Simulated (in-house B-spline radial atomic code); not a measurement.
# Ionising neutral meitnerium with different functionals

Computed with a B-spline radial code for spherical atoms: four-component Dirac-Coulomb Hamiltonian, Fermi nucleus of rms radius 6.01962 fm, spin-restricted, spherical fractional occupations for the functionals. The ionisation energy is the difference of two self-consistent energies, [Rn] 5f14 6d7 7s2 → [Rn] 5f14 6d6 7s2, without Breit or QED terms; ε is the level of the shell that loses the electron (mean over j). The electron is taken from both j subshells in proportion to 2j + 1, so the result is a j average, not the step between ground levels.

Hybrids are left out here: with spherical fractional occupations of an open shell their exact exchange keeps a self-interaction that integer-occupation calculations don't have.

```json
{"method": "LDA VWN5", "rung": "LDA", "ΔSCF (eV)": "10.79", "-ε(6d) (eV)": "6.24"}
{"method": "relativistic LDA", "rung": "LDA", "ΔSCF (eV)": "10.83", "-ε(6d) (eV)": "6.28"}
{"method": "LDA PW92", "rung": "LDA", "ΔSCF (eV)": "?", "-ε(6d) (eV)": "?"}
{"method": "LDA exchange-only", "rung": "LDA", "ΔSCF (eV)": "9.50", "-ε(6d) (eV)": "5.04"}
{"method": "PBE", "rung": "GGA", "ΔSCF (eV)": "10.53", "-ε(6d) (eV)": "6.00"}
{"method": "PBEsol", "rung": "GGA", "ΔSCF (eV)": "?", "-ε(6d) (eV)": "?"}
{"method": "BLYP", "rung": "GGA", "ΔSCF (eV)": "10.38", "-ε(6d) (eV)": "5.87"}
{"method": "RPBE", "rung": "GGA", "ΔSCF (eV)": "10.47", "-ε(6d) (eV)": "5.94"}
{"method": "PW91", "rung": "GGA", "ΔSCF (eV)": "10.60", "-ε(6d) (eV)": "6.06"}
{"method": "BP86", "rung": "GGA", "ΔSCF (eV)": "10.67", "-ε(6d) (eV)": "6.14"}
{"method": "AM05", "rung": "GGA", "ΔSCF (eV)": "10.55", "-ε(6d) (eV)": "6.01"}
{"method": "OLYP", "rung": "GGA", "ΔSCF (eV)": "10.44", "-ε(6d) (eV)": "5.88"}
```

**Question.** What does PBEsol give?

**Answer.** ΔSCF 10.58 eV, and -ε(6d) = 6.04 eV.

**Question.** What does LDA PW92 give?

**Answer.** ΔSCF 10.78 eV, and -ε(6d) = 6.24 eV.

Run times: 12 timed runs behind this needed 3.7 to 4.1 s of wall time each (median 3.7 s), on one thread (processor not recorded).
